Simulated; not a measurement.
The gradient vanishes at this geometry of SiH5.

```xyz
6

Si     0.0000     0.0000     0.0695
H      0.0000     0.0000     1.5586
H      1.4824     0.0000    -0.4070
H      0.0000     1.4824    -0.4070
H     -1.4824     0.0000    -0.4070
H      0.0000    -1.4824    -0.4070
```
Charge 0, spin multiplicity 2.

Problem. Minimum or saddle, according to PBE-D3(BJ)/def2-TZVP, unrestricted as run?

Solution. First-order saddle, 365i cm⁻¹. Vibrational wavenumbers (cm⁻¹): 365i, 347, 347, 798, 878, 878, 1024, 1577, 1806, 1806, 1912, 2204. The lowest imaginary mode moves mainly H4, H3, H6, H5. Stepping along it and relaxing lowers the energy by 1.50 kcal/mol: the bonds are kept, in a shape that is trigonal bipyramidal (that point against this one: H–Si 1.51/1.60 against 1.49/1.56 Å; sorted bond angles differing by up to 36°), and the point group is then D3h (minimum). The finite-difference Hessian keeps the D3 coordination weights fixed. At the final point <S²> = 0.76.
